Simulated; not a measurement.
Program: an electronic-structure code. Geometries: PBE0-D4/def2-TZVP. ΔE: electronic, gas phase. CCSD(T)/CBS adds triple-zeta CCSD(T) − MP2 to the extrapolated MP2 energy (def2 sets, frozen cores). Functionals use def2-TZVPP. B3LYP here is the variant with VWN-RPA as its local correlation; programs differ in this. For Br, Ge outer-core shells are correlated without core-valence functions, which leaves a few kJ/mol of doubt a bond. Scalar relativity is left out up to krypton. Each species was taken in one conformer, which may not be the lowest.

Reaction (substitution at a C–O bond): `C[O][GeH]([OH])[O]C` + `[NH2][Al]([F])[Br]` → `C[NH][Al]([F])[Br]` + `C[O][GeH]([OH])[OH]`

| level | ΔE (kcal/mol) |
| --- | --- |
| B3LYP-D4 | -2.4 |
| MP2/def2-TZVPP | -3.5 |

Q: What does CCSD(T)/CBS give? (Best estimate.)

A: the program gave: -3.0 kcal/mol. The listed levels differ from it by 0.6, -0.5 kcal/mol.

Largest T1 diagnostic among the species: 0.012.

CCSD(T)/CBS has its own doubt, a few kJ/mol and more with outer-core shells, so smaller differences from it don't rank the levels.

Wall times of runs on species here: PBE0-D4/def2-TZVP vibrational analysis (3 runs), 84 s to 3.4 min each. They ran on 2 to 4 threads of Arm Neoverse V1 or virtual AMD Turin (where recorded). Some shared hosts; development build.
